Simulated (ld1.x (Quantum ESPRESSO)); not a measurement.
**curium TM: all-electron and pseudo phase curves**

* Element: curium (Cm)
* Generator: ld1.x (Quantum ESPRESSO) 7.5
* Type: norm-conserving Troullier–Martins (Kleinman–Bylander form)
* Functional: PBE
* Relativity: scalar-relativistic
* Frozen core: [Xe] 4f14
* Valence charge: 28
* Reference configuration: 5d10 5f7 6s2 6p6 6d1 7s0 7p0 (charge +2)
* Partial waves: 6p (bound): rc 2.50 bohr; 5d (bound): rc 1.00 bohr; 5f (bound): rc 1.30 bohr; 6s (bound): rc 1.50 bohr
* Local potential: the s channel
* Core correction: a·sin(br)/r model core inside 0.85 bohr

Occupied shells without a wave of their own: 6d. They enter only through the test configuration that unscreens the potential, and ld1.x also counts them in the model core charge.

The phase is arctan(r·u′/u) with u = r·R(r), unwrapped; energies in Ry, scanned from -12 to 5 Ry. A pole is an energy at which the radial function vanishes at the test radius. The pseudo phase is shifted by a multiple of π to meet the all-electron one at the reference energy, and phase errors are pseudo minus all-electron; the curves can meet again beyond the range given. Levels narrower than the energy grid can be missing from the lists of poles.

**Question.** For each channel, where are the poles, and over which energies does the pseudopotential scatter like the atom?

**Answer.**

```
channel  radius (bohr)  reference energy (Ry)  poles, all-electron  poles, pseudo  unbroken range about the reference energy with phases within 0.05 rad  phase error 1 Ry above the reference energy (rad)
      s           2.70                  -5.14          -5.05, 2.47    -5.05, 2.19                                                             below -1.2                                             -0.000
      p           2.70                  -2.93          -2.56, 4.81    -2.57, 3.89                                                             below -0.2                                             -0.003
      d           2.70                  -9.92                 0.27           0.63                                                             below -1.8                                             +0.000
      f           2.70                  -1.52          -1.41, 3.89    -1.41, 4.06                                                              below 0.9                                             +0.002
```

The potential misses its own reference levels by up to 1.0 eV. ld1.x takes every shell without a wave as core, so the model core holds the 6d electrons as well and exchange and correlation see them twice. This cancels in the reference configuration, but the file is broken for other ones, and its errors say nothing about a proper core correction.

Phases in the f channel:

```csv
E (Ry),all-electron,pseudo
-12.00,1.462,1.462
-11.76,1.461,1.461
-11.52,1.460,1.460
-11.28,1.458,1.458
-11.04,1.457,1.457
-10.80,1.456,1.456
-10.56,1.454,1.454
-10.32,1.453,1.453
-10.08,1.452,1.452
-9.84,1.450,1.450
-9.60,1.448,1.448
-9.36,1.447,1.447
-9.12,1.445,1.445
-8.88,1.443,1.443
-8.64,1.442,1.442
-8.40,1.440,1.440
-8.16,1.438,1.438
-7.92,1.435,1.435
-7.68,1.433,1.433
-7.44,1.431,1.431
-7.20,1.428,1.428
-6.96,1.426,1.426
-6.72,1.423,1.423
-6.48,1.420,1.420
-6.24,1.417,1.417
-6.00,1.414,1.414
-5.76,1.410,1.410
-5.52,1.406,1.406
-5.28,1.402,1.402
-5.04,1.398,1.398
-4.80,1.393,1.393
-4.56,1.388,1.388
-4.32,1.382,1.382
-4.08,1.376,1.376
-3.84,1.368,1.368
-3.60,1.360,1.360
-3.36,1.351,1.351
-3.12,1.340,1.340
-2.88,1.326,1.327
-2.64,1.309,1.310
-2.40,1.286,1.286
-2.16,1.250,1.250
-1.92,1.175,1.175
-1.68,0.805,0.806
-1.44,-1.518,-1.518
-1.20,-1.734,-1.734
-0.96,-1.806,-1.806
-0.72,-1.857,-1.856
-0.48,-1.905,-1.903
-0.24,-1.961,-1.958
0.00,-2.031,-2.027
0.24,-2.129,-2.122
0.48,-2.278,-2.264
0.72,-2.522,-2.494
0.96,-2.928,-2.875
1.20,-3.461,-3.394
1.44,-3.901,-3.848
1.68,-4.171,-4.134
1.92,-4.333,-4.306
2.16,-4.437,-4.416
2.40,-4.508,-4.491
2.64,-4.561,-4.546
2.88,-4.602,-4.588
3.12,-4.635,-4.622
3.36,-4.663,-4.650
3.60,-4.687,-4.674
3.84,-4.708,-4.695
4.08,-4.728,-4.714
4.32,-4.746,-4.732
4.56,-4.765,-4.749
4.80,-4.783,-4.765
```

Run time: the run behind this took 2.2 s on one thread (processor not recorded).
